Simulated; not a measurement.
An input meant for Cu(NH3)Cl (CuNClH3) (charge 0, singlet; with a point charge).

```yaml
crystal:
  periodic: [false, false, false]
  atoms:
    - {symbol: Cu, position_ang: [-0.050535, 0.023183, -1.265186]}
    - {symbol: N, position_ang: [0.068784, -0.082993, 0.654230]}
    - {symbol: H, position_ang: [-0.356955, 0.943692, 1.199372]}
    - {symbol: H, position_ang: [1.024121, -0.059298, 1.181750]}
    - {symbol: H, position_ang: [-0.519720, -0.949382, 1.138977]}
    - {symbol: Cl, position_ang: [-0.164169, 0.014644, -3.068938]}
basis:
  gaussian: {orbitals: "6-31G*", point_charges: [{charge: 2.00, position_ang: [4.127, 0.770, -0.459]}]}
hamiltonian: {xc: {name: wB97M-V}}
scf: {omitted_lower_state_checks: [starts]}
relax: {f_tol: 0.001, max_steps: 2}
output: {forces: true}
```

```sh
$ dft run in.yaml --threads 4 --pin off --events-out ev --progress --plain --max-ram 3916MiB
```

Question: Predict how the program answers.

Answer: The SCF steps converged, but the relaxation ran out of steps. The relaxation is allowed too few steps for its threshold.
```
Functional definition: wB97M-V
  name "wB97M-V"
  cite "Mardirossian & Head-Gordon, J. Chem. Phys. 144, 214110 (2016) doi:10.1063/1.4952647"
  cite "Becke, J. Chem. Phys. 107, 8554 (1997) doi:10.1063/1.475007"
  cite "Vydrov & Van Voorhis, J. Chem. Phys. 133, 244103 (2010) doi:10.1063/1.3521275"
  # Of w^i u^j: cxij and so on, Table III.
  parameter omega = 0.3/bohr
  parameter cx = 0.15
  parameter cx01 = 1.007
  parameter cx10 = 0.259
  parameter css00 = 0.443
  parameter css04 = -1.437
  parameter css10 = -4.535
  parameter css20 = -3.390
  parameter css43 = 4.278
  parameter cos00 = 1.000
  parameter cos10 = 1.358
  parameter cos20 = 2.924
  parameter cos21 = -8.812
  parameter cos60 = -1.390
  parameter cos61 = 9.142
  parameter b = 6.0
  parameter c = 0.01
  gx(w, u) = 1 - cx + cx01*u + cx10*w
  gss(w, u) = css00 + css04*u^4 + css10*w + css20*w^2 + css43*w^4*u^3
  gos(w, u) = cos00 + cos10*w + (cos20 + cos21*u)*w^2 + (cos60 + cos61*u)*w^6
  exchange = spin_sum(e_x_unif_sr(omega)*gx(b97_w, b97_u_x)) + cx*exact_x_sr(omega) + exact_x_lr(omega)
  correlation = spin_sum(e_c_pw_mod_same_spin*gss(b97_w, b97_u_same))
      + integral(e_c_pw_mod_opposite_spin*gos(b97_w_opposite, b97_u_opposite)) + vv10(b, c)
these checks for a lower state are left out or cut short: starts
797 factors; integrals over basis functions are off by at most 5.9e-4 eV
210 factors; integrals over basis functions are off by at most 3.4e-6 eV
mean field evaluation 1: about -58685.3413 eV, gradient 5.3e1 eV
mean field evaluation 2: about -58659.1772 eV, gradient 1.7e2 eV
mean field evaluation 4: about -58690.3849 eV, gradient 8.6e0 eV
mean field evaluation 8: about -58690.4982 eV, gradient 1.7e-1 eV
mean field evaluation 16: about -58690.4984 eV, gradient 5.8e-4 eV
mean field -58690.49839645 eV, -2156.8360342210 hartree, gradient 5.7e-5 eV, S^2 0.000000; 0 other end points of the search recorded, 0 dependent functions left out
the calculation of the forces begins
reference -58690.49844844 eV, -2156.8360361314 hartree; 28, 28 occupied and 48, 48 virtual orbitals, 797 factors
relax step   1: F+E_penalty+E_count = -58690.49839645 eV  Δ(F+E_penalty+E_count) = +0.000e0 eV  max|allowed force component| = 7.335e0 eV/Å  Δτ_max = 0.0000 Å  (33 SCF iters, accepted)
these checks for a lower state are left out or cut short: starts, cluster_reference, orbital_swaps, neighbouring_geometries, increment
797 factors; integrals over basis functions are off by at most 4.9e-4 eV
210 factors; integrals over basis functions are off by at most 3.4e-6 eV
mean field -58692.14846678 eV, -2156.8966731872 hartree, gradient 1.4e-5 eV, S^2 0.000000; 0 other end points of the search recorded, 0 dependent functions left out
the calculation of the forces begins
reference -58692.14851942 eV, -2156.8966751214 hartree; 28, 28 occupied and 48, 48 virtual orbitals, 797 factors
relax step   2: F+E_penalty+E_count = -58692.14846678 eV  Δ(F+E_penalty+E_count) = -1.650e0 eV  max|allowed force component| = 1.905e0 eV/Å  Δτ_max = 0.1931 Å  (49 SCF iters, accepted)
Error: geometry relaxation did not converge after 2 steps: max|allowed force component| = 1.91e0 eV/Å (threshold 1.0e-3). Raise `relax.max_steps` over both its present limit and 2, loosen `relax.f_tol`, or start from a geometry closer to equilibrium. Where this run's directory can be resumed (`checkpoint.write`), a resume goes on for up to `relax.max_steps` more
```

Timing: the run behind this (6 atoms in its input) lasted 8.5 s of wall time on 4 threads of Arm Neoverse V2. The host was shared, so the time is rough. The program was a development build.
